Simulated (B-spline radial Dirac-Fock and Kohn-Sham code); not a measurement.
Binding energies of Rn⁷⁰⁺ at several levels of theory

System: radon as Rn⁷⁰⁺, configuration [Ne] 3s2 3p4.

The density-functional columns are spherical, spin-unpolarised Dirac-Kohn-Sham results without Breit or QED terms: −ε is minus the orbital energy of the initial state and ΔSCF the difference of two total energies. The reference in the last column comes from Dirac-Fock energy differences between relaxed states, corrected for Breit and QED terms. All numbers are from an atomic code on a B-spline grid, in eV; a selection of levels is shown. For the 1s level of heavy atoms much of the gap between ΔSCF and the reference is the Breit and QED part, -580.5 eV here; for other levels the error of the functional can be larger.

| level | LDA −ε | LDA ΔSCF | Dirac-Fock |
| --- | --- | --- | --- |
| K | 104388.6 | 105143.0 | 104567.5 |
| L1 | 23762.1 | 23947.0 | 23966.5 |
| L2 | 23169.8 | 23398.0 | 23305.5 |
| M1 | 9472.4 | 9548.7 | 9546.2 |
| M2,3 | 8752.0 | 8829.0 | 8810.4 |

Values without a named source are computed, but for edge energies of neutral atoms, which are taken from tables.
